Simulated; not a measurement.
Excited configurations of No2+: one electron is placed in a higher orbital outside [Rn] 5f13. The ground configuration is [Rn] 5f14. Method: scalar-relativistic Kohn-Sham, PBE, spin-polarised, spherical densities, finite nucleus; open shells are filled with parallel spins first (spin-orbit coupling, left out, can overturn this in heavy ions); Fermi nuclear charge, rms radius 5.9 fm (estimated from 0.836 A^(1/3) + 0.57 fm); computed with a radial shooting solver on a logarithmic mesh with Libxc functionals. Excitation = E - E(ground); binding = E(ion) - E, where the ion is the core of charge +3; n* = 3/sqrt(2 binding) in atomic units, and the quantum defect is n - n*.

| outer orbital | excitation (eV) | binding (eV) | quantum defect | <r> (bohr) |
|---|---|---|---|---|
| 6d | 9.348 | 19.232 | 3.477 | 2.482 |
| 6f | 20.565 | 8.015 | 2.091 | 5.749 |
| 7s | 6.769 | 21.811 | 4.631 | 3.018 |
| 7p | 13.343 | 15.237 | 4.165 | 3.955 |
| 7d | 19.022 | 9.557 | 3.421 | 5.765 |
| 7f | 23.217 | 5.363 | 2.222 | 9.839 |

The Delta-SCF ionisation energy is 28.580 eV (NIST Atomic Spectra Database: 25.8 eV, semi-empirical). Self-interaction in the functional shifts the binding energies and quantum defects, so they are the method's values and not measured ones. Open shells are spherical and high-spin; term and fine-structure splittings are not resolved. Spin-orbit splitting is averaged out at the scalar-relativistic level.

Cost: 8 timed runs behind this took 0.44 to 0.54 s of wall time each (median 0.47 s), on one thread of Arm Neoverse N1. The hosts were shared, so the times are rough.
